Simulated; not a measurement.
The numbers below are computed, except where a source is named.
All-electron atom: Mt IX in [Hg] 5f14 6p5 6d2 (not the ground configuration).

Code: a radial shooting solver on a logarithmic mesh with Libxc functionals. Model: scalar-relativistic Kohn-Sham, PBEsol, spin-polarised, spherical densities, finite nucleus; open shells are filled with parallel spins first (spin-orbit coupling, left out, can overturn this in heavy ions); Fermi nuclear charge, rms radius 6.02 fm (estimated from 0.836 A^(1/3) + 0.57 fm).

Energy parts (eV):
total: -1185418.99
kinetic: 1533070.44
electron-nucleus: -3116160.40
Hartree: 414927.85
exchange-correlation: -17256.88

Orbitals (lengths in bohr, moments of r in powers of bohr; <r^-3> diverges for s and p1/2; r(max) is where P^2 peaks):
1s up: occ. 1; eigenvalue (eV) -178528.3; r(max) 0.005672; <1/r> 174.4
1s down: occ. 1; eigenvalue (eV) -178528.2; r(max) 0.005672; <1/r> 174.4
2s up: occ. 1; eigenvalue (eV) -35945.06; r(max) 0.03619; <1/r> 41.20
2s down: occ. 1; eigenvalue (eV) -35944.91; r(max) 0.03619; <1/r> 41.20
2p up: occ. 3; eigenvalue (eV) -27563.94; r(max) 0.03306; <r^-3> 101800; <1/r> 30.22
2p down: occ. 3; eigenvalue (eV) -27563.78; r(max) 0.03306; <r^-3> 101800; <1/r> 30.22
3s up: occ. 1; eigenvalue (eV) -9636.417; r(max) 0.1043; <1/r> 14.79
3s down: occ. 1; eigenvalue (eV) -9636.327; r(max) 0.1043; <1/r> 14.79
3p up: occ. 3; eigenvalue (eV) -7390.620; r(max) 0.1119; <r^-3> 26460; <1/r> 11.81
3p down: occ. 3; eigenvalue (eV) -7390.528; r(max) 0.1119; <r^-3> 26460; <1/r> 11.81
3d up: occ. 5; eigenvalue (eV) -5944.088; r(max) 0.09254; <r^-3> 2420; <1/r> 10.68
3d down: occ. 5; eigenvalue (eV) -5943.967; r(max) 0.09254; <r^-3> 2420; <1/r> 10.68
4s up: occ. 1; eigenvalue (eV) -2783.696; r(max) 0.2311; <1/r> 6.477
4s down: occ. 1; eigenvalue (eV) -2783.540; r(max) 0.2311; <1/r> 6.477
4p up: occ. 3; eigenvalue (eV) -2055.982; r(max) 0.2565; <r^-3> 7585; <1/r> 5.345
4p down: occ. 3; eigenvalue (eV) -2055.829; r(max) 0.2565; <r^-3> 7585; <1/r> 5.345
4d up: occ. 5; eigenvalue (eV) -1505.197; r(max) 0.2591; <r^-3> 651.4; <1/r> 4.792
4d down: occ. 5; eigenvalue (eV) -1505.026; r(max) 0.2591; <r^-3> 651.5; <1/r> 4.792
4f up: occ. 7; eigenvalue (eV) -981.8386; r(max) 0.2188; <r^-3> 152.6; <1/r> 4.440
4f down: occ. 7; eigenvalue (eV) -981.6764; r(max) 0.2188; <r^-3> 152.6; <1/r> 4.440
5s up: occ. 1; eigenvalue (eV) -780.2720; r(max) 0.4623; <1/r> 3.057
5s down: occ. 1; eigenvalue (eV) -779.9314; r(max) 0.4623; <1/r> 3.057
5p up: occ. 3; eigenvalue (eV) -539.8411; r(max) 0.5263; <r^-3> 2120; <1/r> 2.525
5p down: occ. 3; eigenvalue (eV) -539.5312; r(max) 0.5264; <r^-3> 2120; <1/r> 2.525
5d up: occ. 5; eigenvalue (eV) -342.0642; r(max) 0.5805; <r^-3> 158.8; <1/r> 2.148
5d down: occ. 5; eigenvalue (eV) -341.6934; r(max) 0.5805; <r^-3> 158.9; <1/r> 2.149
5f up: occ. 7; eigenvalue (eV) -160.3058; r(max) 0.6529; <r^-3> 25.80; <1/r> 1.697
5f down: occ. 7; eigenvalue (eV) -159.5218; r(max) 0.6521; <r^-3> 26.05; <1/r> 1.705
6s up: occ. 1; eigenvalue (eV) -221.4596; r(max) 0.9279; <1/r> 1.377
6s down: occ. 1; eigenvalue (eV) -219.7803; r(max) 0.9251; <1/r> 1.386
6p up: occ. 3; eigenvalue (eV) -156.9971; r(max) 1.114; <r^-3> 435.2; <1/r> 1.095
6p down: occ. 2; eigenvalue (eV) -154.4415; r(max) 1.109; <r^-3> 443.7; <1/r> 1.102
6d up: occ. 2; eigenvalue (eV) -103.4425; r(max) 1.377; <r^-3> 25.88; <1/r> 0.8517
6d down: occ. 0; eigenvalue (eV) -100.4809; r(max) 1.372; <r^-3> 25.94; <1/r> 0.8514

The highest occupied level is 6d up at -103.44 eV. Spin moment in Bohr magnetons: 3.

Cost: the calculation behind this took 0.46 s of wall time on one thread (processor not recorded).
